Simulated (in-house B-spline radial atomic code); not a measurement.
PBE hybrid excitations of Lv⁴⁺

Method: PBE hybrid with 0.5 exact exchange. Computed with a B-spline radial code for spherical atoms: linear response of the closed shell [Rn] 5f14 6d10 7s2 with the functional's adiabatic kernel; scalar-relativistic (spin-free one-electron X2C), finite nucleus, no spin-orbit coupling, no double excitations, S, P, D and F terms only; shells from n = 5 respond. Only terms of natural parity with L up to 3 were computed.

The configuration is carried over from the isoelectronic series.

Spin-orbit coupling is strong here, so these LS terms don't match observed levels.

Command:
```bash
python run_td.py task.json out
```
Settings (radii: box in bohr, nucleus in fm):
```
Z                        116
electrons                112
configuration            [Rn] 5f14 6d10 7s2
hamiltonian              x2c
method                   pbeh
box_radius               19.1
exact_exchange_fraction  0.5
rms_radius               6.12259
intervals                70
```

Cost of the run: 7.1 s on 1 thread of Arm Neoverse N1, with other jobs on the host.

The lowest states, in the order of their Tamm-Dancoff energies; the method's threshold (minus the highest occupied level) is 59.41 eV. Labels give the largest channel, * marks a mixed state, and oscillator strengths are full-response dipole values. Semilocal kernels can invert the small singlet-triplet splittings of Rydberg terms. Energies in eV:

```
     state  full response  Tamm-Dancoff  oscillator strength
7s → 7p 3P         18.584        18.707                    -
7s → 7p 1P         21.115        21.347                 1.43
6d → 7p 3P         26.442        26.501                    -
6d → 7p 3F         26.664        26.740                    -
6d → 7p 1F         27.365        27.380                    -
6d → 7p 1P         28.420        28.573                 1.66
7s → 8s 3S          33.21         33.21                    -
7s → 8s 1S          33.83         33.87                    -
7s → 7d 3D          34.88         34.88                    -
7s → 7d 1D              ?             ?                    -
7s → 6f 3F              ?             ?                    -
7s → 6f 1F          36.73         36.76                    -
7s → 8p 3P          39.54         39.55                    -
7s → 8p 1P          39.83         39.84              0.00541
6d → 8s 3D          41.53         41.54                    -
6d → 8s 1D          41.76         41.77                    -
```

(1) Where does 7s → 7d 1D lie?

(2) Where does 7s → 6f 3F lie?

(3) How large is the singlet-triplet splitting of 7s → 7p (P terms) in Tamm-Dancoff?

(4) What polarisabilities and dispersion coefficient does the method give?

Answers

(1) At 35.20 eV in full response, 35.21 eV in Tamm-Dancoff.

(2) At 35.79 eV in full response, 35.83 eV in Tamm-Dancoff.

(3) 2.64 eV, from the unrounded values.

(4) Dipole 7.357 bohr³, quadrupole 15.32 bohr⁵, C6 56.62 hartree·bohr⁶ for two such species.
